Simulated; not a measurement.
Species: the dubnium ion Db1.75+. Configuration: [Rn] 5f14 6d2.25 7s1 (fractional occupations, a model configuration).

Calculated with a radial shooting solver on a logarithmic mesh with Libxc functionals: scalar-relativistic Kohn-Sham, BLYP, spin-unpolarised, spherical densities, finite nucleus; Fermi nuclear charge, rms radius 5.96 fm (estimated from 0.836 A^(1/3) + 0.57 fm).

Energy parts (eV):
part                       energy
total                 -1073462.20
kinetic                1351116.74
electron-nucleus      -2797081.33
Hartree                 388946.52
exchange-correlation    -16444.13

Orbitals (lengths in bohr, moments of r in powers of bohr; <r^-3> diverges for s and p1/2):
orbital  occ.  eigenvalue (eV)  <r^-3>
1s          2        -161655.3       -
2s          2        -31916.61       -
2p          6        -25020.33   85380
3s          2        -8399.602       -
3p          6        -6539.336   21850
3d         10        -5248.696    2103
4s          2        -2313.459       -
4p          6        -1709.547    6149
4d         10        -1217.705   552.7
4f         14        -736.7042   128.8
5s          2        -565.5104       -
5p          6        -368.6558    1659
5d         10        -195.8297   127.4
6s          2         -98.4649       -
6p          6         -51.4610   267.4
5f         14         -38.0896   18.05
7s          1         -18.6165       -
6d       2.25         -16.2501   9.260

The highest occupied level is 6d at -16.250 eV. Summed over all electrons, <r^2> = 62.54 bohr^2, which gives a Langevin (diamagnetic) susceptibility term of -49.5 x 10^-6 cm^3/mol. The electron density at the nucleus is 2.138e+07 e/bohr^3 (large components only). The density falls to 0.001 e/bohr^3 at r = 4.20 bohr.

The calculation behind this took 0.21 s of wall time on one thread (processor not recorded).
